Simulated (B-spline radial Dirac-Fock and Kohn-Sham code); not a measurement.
Magnetic form factor of the 6d shell of Sg⁴⁺

System: the Sg⁴⁺ ion, configuration [Rn] 5f14 6d2 (predicted ground configuration).

The computed values come from a radial B-spline solver: configuration-average Dirac-Fock orbitals. ⟨j_K⟩ is the integral of the 6d radial density with the spherical Bessel function j_K(4πsr), s = sin θ/λ.

```tsv
s (Å⁻¹)	⟨j0⟩	⟨j2⟩	⟨j4⟩
0	1.0000	0.0000	0.0000
0.05	0.9279	0.0284	0.0003
0.1	0.7391	0.0983	0.0043
0.15	0.4986	0.1747	0.0178
0.2	0.2737	0.2254	0.0421
0.25	0.1060	0.2364	0.0724
0.3	0.0057	0.2125	0.1003
0.35	-0.0386	0.1680	0.1189
0.4	-0.0460	0.1179	0.1252
0.45	-0.0343	0.0726	0.1201
0.5	-0.0161	0.0373	0.1068
0.6	0.0143	-0.0014	0.0697
0.7	0.0256	-0.0095	0.0353
0.8	0.0229	-0.0038	0.0124
0.9	0.0146	0.0044	0.0008
1	0.0063	0.0103	-0.0028
1.1	0.0005	0.0127	-0.0018
1.2	-0.0024	0.0123	0.0011
1.4	-0.0020	0.0072	0.0063
1.6	0.0014	0.0021	0.0078
```

Radial moments of the shell: ⟨r²⟩ = 4.047, ⟨r⁴⟩ = 25.09, ⟨r⁶⟩ = 224.9 in powers of bohr.
